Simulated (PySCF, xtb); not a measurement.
B(Cl)(vinyl)(NH2) (C2H5BClN), SMILES C=CB(N)Cl. Other conformers were not sampled.

Harmonic wavenumbers (cm⁻¹) from GFN2-xTB (xtb) at its own minimum, in rising order: 40, 192, 289, 314, 385, 518, 586, 607, 628, 793, 924, 1020, 1024, 1040, 1295, 1353, 1422, 1516, 1662, 3042, 3083, 3100, 3494, 3535.

Problem. What does PBE0-D3(BJ)/def2-SVP (PySCF) give at its own minimum? (An estimate is asked for; the answer gives what the named calculation found.)

Solution. 81, 201, 297, 343, 450, 516, 590, 657, 680, 834, 987, 1025, 1051, 1115, 1295, 1380, 1443, 1594, 1704, 3141, 3174, 3236, 3635, 3747. Paired by order, the mean absolute difference is 55 cm⁻¹ and the zero-point energies are 45.5 and 47.4 kcal/mol.
